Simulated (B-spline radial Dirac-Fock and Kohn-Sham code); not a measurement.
Binding energies of Rf at several levels of theory

System: the free rutherfordium atom in the configuration [Rn] 5f14 6d3 7s1 (an excited configuration).

The density-functional columns are spherical, spin-unpolarised Dirac-Kohn-Sham results without Breit or QED terms: −ε is minus the orbital energy of the initial state and ΔSCF the difference of two total energies. The reference in the last column comes from ΔSCF Dirac-Fock with Breit, self-energy and vacuum polarisation, finite nucleus, configuration average. All numbers are from a radial atomic solver, in eV; a selection of levels is shown. The Kohn-Sham columns are given as differences from the reference. For the 1s level of heavy atoms much of the gap between ΔSCF and the reference is the Breit and QED part, -1144.4 eV here; for other levels the error of the functional can be larger.

| level | LDA −ε − DF | LDA ΔSCF − DF | Dirac-Fock |
| --- | --- | --- | --- |
| 1s | +206.2 | +1160.6 | 156803.0 |
| 2s | -176.1 | +8.5 | 30980.2 |
| 2p1/2 | -72.2 | +177.3 | 29976.0 |
| 2p3/2 | -154.8 | +18.7 | 22874.7 |
| 3s | -127.7 | -74.7 | 8195.4 |
| 3p1/2 | -95.5 | -36.8 | 7734.5 |
| 3p3/2 | -102.5 | -56.0 | 6034.4 |
| 3d3/2 | -76.1 | -18.5 | 5331.8 |
| 3d5/2 | -80.8 | -27.0 | 5019.1 |
| 4s | -76.4 | -55.4 | 2272.7 |
| 4p1/2 | -63.3 | -41.8 | 2056.0 |
| 4p3/2 | -61.7 | -43.6 | 1582.7 |
| 4d3/2 | -45.5 | -26.9 | 1245.6 |
| 4d5/2 | -45.2 | -27.4 | 1163.7 |
| 4f5/2 | -23.2 | -3.8 | 718.6 |
| 4f7/2 | -23.8 | -4.7 | 696.0 |
| 5s | -30.0 | -20.5 | 549.7 |
| 5p1/2 | -23.8 | -14.5 | 456.8 |
| 5p3/2 | -26.6 | -18.4 | 332.4 |
| 5d3/2 | -16.7 | -9.0 | 195.6 |
| 5d5/2 | -16.8 | -9.2 | 177.1 |
| 5f5/2 | -3.4 | +2.9 | 21.60 |
| 5f7/2 | -3.5 | +2.7 | 18.69 |
| 6p1/2 | -4.9 | +0.3 | 53.90 |
| 6p3/2 | -4.1 | +0.5 | 32.73 |
| 6d | -1.6 | +1.6 | 3.71 |
| 7s | -1.1 | +1.7 | 7.01 |

Values without a named source are computed, but for edge energies of neutral atoms, which are taken from tables.
